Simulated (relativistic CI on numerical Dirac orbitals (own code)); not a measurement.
# Electric-dipole lines of Rn14+

Computed by Dirac-Coulomb-Breit CI, separate exchange-only KLI orbitals for each configuration, QED by a radiative potential, unscaled Slater integrals (own radial code, finite nucleus).

Configurations in the expansion (outside the closed core [Kr] 4d10 4f14): 5s2 5p6 5d4, 5s2 5p6 5d3 5f, 5s2 5p5 5d5, 5s2 5p6 5d3 6s, 5s2 5p6 5d3 6p, 5s2 5p6 5d3 5g, 5s 5p6 5d5, 5s2 5p6 5d2 5f 6s, 5s2 5p6 5d2 6s 6p, 5s2 5p6 5d3 6d, 5s2 5p6 5d3 7s, 5s 5p6 5d4 5f, 5s2 5p6 5d2 6s2, 5s2 5p6 5d 5f 6s2, 5s2 5p6 5d 6s2 6p, 5s2 5p6 5d 5g 6s2. Double excitations out of closed p, d and f shells are left out; levels of such configurations are missing from the list, as are those of other unlisted configurations, and high levels can miss mixing partners.

```tsv
λ vac (Å)	Lower	Upper	A (s⁻¹)	E lower (cm⁻¹)	E upper (cm⁻¹)
129.87	5s2 5p6 5d4 5D_1 [2]	5s2 5p6 5d3 6p 5P°_2 [192]	1.10e+10	31121	801137
131.96	5s2 5p6 5d4 5D_2 [3]	5s2 5p6 5d3 6p 3D°_3 [199]	7.32e+09	47628	805455
131.96	5s2 5p6 5d4 5D_2 [3]	5s2 5p6 5d3 5f 5S°_2 [198]	1.07e+10	47628	805448
132.71	5s2 5p6 5d4 3F_4 [4]	5s2 5p6 5d3 6p 3D°_3 [199]	2.03e+10	51927	805455
132.71	5s2 5p6 5d4 5D_2 [3]	5s2 5p6 5d3 6p 5P°_2 [192]	2.08e+10	47628	801137
133.22	5s2 5p6 5d4 5D_3 [5]	5s2 5p6 5d3 6p 3D°_3 [199]	1.99e+10	54836	805455
133.98	5s2 5p6 5d4 5D_1 [2]	5s2 5p6 5d3 6p 5P°_1 [159]	2.44e+10	31121	777511
133.99	5s2 5p6 5d4 5D_3 [5]	5s2 5p6 5d3 6p 5P°_2 [192]	2.34e+10	54836	801137
135.83	5s2 5p6 5d4 3F_4 [4]	5s2 5p6 5d3 5f 3H°_4 [172]	7.70e+09	51927	788147
136.32	5s2 5p6 5d4 5D_1 [2]	5s2 5p6 5d3 6p 3D°_2 [139]	2.15e+10	31121	764679
136.52	5s2 5p6 5d4 5D_1 [2]	5s2 5p6 5d3 6p 5D°_1 [138]	1.75e+10	31121	763594
136.75	5s2 5p6 5d4 3F_4 [4]	5s2 5p6 5d3 5f 3H°_4 [164]	6.56e+09	51927	783211
136.83	5s2 5p6 5d4 5D_1 [2]	5s2 5p5 5d5 3F°_2 [134]	8.34e+09	31121	761929
136.98	5s2 5p6 5d4 3F_4 [4]	5s2 5p5 5d5 5D°_4 [163]	1.08e+10	51927	781984
137.01	5s2 5p6 5d4 5D_2 [3]	5s2 5p6 5d3 6p 5P°_1 [159]	4.17e+10	47628	777511
138.01	5s2 5p6 5d4 3P_0 [1]	5s2 5p5 5d5 5D°_1 [92]	1.56e+10	0	724594
138.05	5s2 5p6 5d4 5D_2 [3]	5s2 5p6 5d3 6p 5D°_3 [147]	3.18e+10	47628	771986
138.06	5s2 5p6 5d4 3F_4 [4]	5s2 5p6 5d3 6p 3F°_4 [156]	2.60e+10	51927	776271
138.24	5s2 5p6 5d4 5D_1 [2]	5s2 5p6 5d3 6p 3D°_2 [125]	1.02e+10	31121	754480
138.47	5s2 5p6 5d4 5D_1 [2]	5s2 5p6 5d3 6p 3D°_2 [122]	6.97e+09	31121	753308
138.53	5s2 5p6 5d4 3P_0 [1]	5s2 5p6 5d3 6p 3D°_1 [89]	2.82e+10	0	721865
138.61	5s2 5p6 5d4 3F_4 [4]	5s2 5p5 5d5 3G°_4 [150]	8.42e+09	51927	773381
138.84	5s2 5p6 5d4 3F_2 [8]	5s2 5p6 5d3 6p 3D°_3 [199]	8.13e+09	85223	805455
138.88	5s2 5p6 5d4 3F_4 [4]	5s2 5p6 5d3 6p 5D°_3 [147]	1.46e+10	51927	771986
139.06	5s2 5p6 5d4 3F_2 [8]	5s2 5p6 5d3 6p 5D°_3 [197]	1.45e+10	85223	804343
139.17	5s2 5p6 5d4 5D_3 [5]	5s2 5p5 5d5 3G°_4 [150]	8.74e+09	54836	773381
139.54	5s2 5p6 5d4 3F_4 [4]	5s2 5p6 5d3 6p 3I°_5 [146]	1.15e+10	51927	768562
140.31	5s2 5p6 5d4 5D_3 [5]	5s2 5p6 5d3 5f 3P°_2 [143]	1.70e+10	54836	767534
140.60	5s2 5p6 5d4 5D_3 [5]	5s2 5p6 5d3 6p 3H°_4 [141]	1.10e+10	54836	766057
141.21	5s2 5p6 5d4 3H_5 [10]	5s2 5p6 5d3 6p 3H°_4 [193]	7.46e+09	93750	801910
141.31	5s2 5p6 5d4 3F_4 [4]	5s2 5p5 5d5 3G°_5 [129]	4.05e+09	51927	759574
142.82	5s2 5p6 5d4 3F_4 [4]	5s2 5p5 5d5 5D°_3 [121]	1.09e+10	51927	752086
142.98	5s2 5p6 5d4 3F_4 [4]	5s2 5p6 5d3 6p 5G°_3 [119]	6.79e+09	51927	751341
597.08	5s2 5p6 5d3 6s 5F_4 [39]	5s2 5p6 5d3 6p 5D°_3 [147]	2.90e+09	604504	771986
600.54	5s2 5p6 5d3 6s 3G_5 [42]	5s2 5p6 5d3 6p 3F°_4 [156]	2.34e+09	609755	776271
618.99	5s2 5p6 5d3 6s 5F_4 [39]	5s2 5p6 5d3 6p 3H°_4 [141]	1.28e+09	604504	766057
620.26	5s2 5p6 5d3 6s 5F_4 [49]	5s2 5p6 5d3 6p 5D°_3 [197]	1.96e+09	643121	804343
623.32	5s2 5p6 5d3 6s 5F_3 [37]	5s2 5p6 5d3 6p 5G°_3 [119]	1.66e+09	590910	751341
627.76	5s2 5p6 5d3 6s 5F_1 [35]	5s2 5p6 5d3 6p 5G°_2 [85]	2.23e+09	555566	714862
629.69	5s2 5p6 5d3 6s 3G_5 [42]	5s2 5p6 5d3 6p 3I°_5 [146]	1.83e+09	609755	768562
629.77	5s2 5p6 5d3 6s 5F_4 [49]	5s2 5p6 5d3 6p 3H°_4 [193]	1.20e+09	643121	801910
641.68	5s2 5p6 5d3 6s 5F_2 [38]	5s2 5p6 5d3 6p 5G°_3 [119]	1.36e+09	595501	751341
649.37	5s2 5p6 5d3 6s 3F_3 [51]	5s2 5p6 5d3 6p 3H°_4 [193]	1.26e+09	647916	801910
653.63	5s2 5p6 5d3 6s 5F_2 [36]	5s2 5p6 5d3 6p 5G°_2 [85]	1.57e+09	561870	714862
655.27	5s2 5p6 5d3 6s 3G_3 [43]	5s2 5p6 5d3 6p 3H°_4 [141]	1.05e+09	613448	766057
```

Terms are leading LS components. Brackets give the number of a level in order of energy, since labels repeat. The list gives strong lines, with weight on those to low levels, without lines whose two gauges differ by over a factor of 2.5, among the lowest 200 of 2115 levels, so that lines to higher ones, which can be the strongest, are missing. Levels whose partners in the same complex of configurations lie outside the list can be far off, and so can their lines. Rates are taken at the computed energies, electric ones in the length gauge.

At this charge energies of transitions that change n are usually good to better than 1 %, and those within a shell (Δn = 0) to a few per cent. Terms inside the open d or f shell come out 10 to 20 % too wide with unscaled integrals. Levels and lines within the n = 5 or 6 shells can be off by up to 10 % or somewhat more, and those that change n by about 2 %, since core polarisation is missing.

LS names give the leading component of a level, which can be under half, so a name can repeat, a term be missing and a line seem to break the LS rules.

Time and hardware: the run behind this took 3.6 s on one thread of Arm Neoverse N1. The host was shared with other jobs.
